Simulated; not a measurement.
Reaction (ligand exchange at the Si–O bond): `CO[SiH3]` + `C[SiH2][AlH][OH]` → `C[SiH2][AlH][O][SiH3]` + CH₃OH

Isolated molecules relaxed with PBE0-D4/def2-TZVP; ΔE leaves out vibrations. CBS: MP2 limit from def2 TZ/QZ plus the TZ coupled-cluster correction, frozen cores. This one scheme is used for every species. DFT in def2-TZVPP. B3LYP here is the variant with VWN-RPA as its local correlation; programs differ in this. Each species was taken in one conformer, which may not be the lowest.

(1) Is it downhill or uphill in electronic energy at CCSD(T)/CBS, and by how much? (Best estimate.)

(2) What do these levels give: PBE-D4, r2SCAN-D4, ωB97X-V, B2PLYP, PBE, B3LYP, HF/def2-TZVPP, SCS-MP2/def2-TZVPP, MP2/def2-QZVPP, SCS-MP2/def2-QZVPP, MP2/CBS(def2), CCSD/CBS(def2)? (Best estimate.)

Largest T1 diagnostic among the species: 0.012.

Answers

(1) The program gave: Downhill: ΔE = -5.1 kcal/mol.

(2) The program gave: PBE-D4 -4.2, r2SCAN-D4 -4.7, ωB97X-V -4.7, B2PLYP -4.6, PBE -3.7, B3LYP -4.4, HF/def2-TZVPP -6.4, SCS-MP2/def2-TZVPP -5.0, MP2/def2-QZVPP -4.8, SCS-MP2/def2-QZVPP -5.1, MP2/CBS(def2) -4.7, CCSD/CBS(def2) -5.3 kcal/mol.

In def2-TZVPP, CCSD(T) changes the Hartree–Fock value by +1.3 kcal/mol (the triples alone add +0.2 kcal/mol) and MP2 changes it by +1.6 kcal/mol. From PBE to PBE0 (25 % exact exchange), in def2-TZVPP and without D4, ΔE moves by −0.8 kcal/mol.

Wall times of runs on species here (6 to 14 atoms): PBE-D4/def2-TZVPP single point (4 runs), 1.4 to 2.8 s each; wB97X-V/def2-TZVPP single point (4 runs), 4 to 8.5 s each; MP2/def2-QZVPP single point (3 runs), 16 to 30 s each; CCSD(T)/def2-TZVPP single point (4 runs), 6.5 s to 7.1 min each. They ran on 2 to 4 threads of Intel Xeon Platinum 8488C (where recorded). Some hosts were shared with other jobs. The program was a development build.
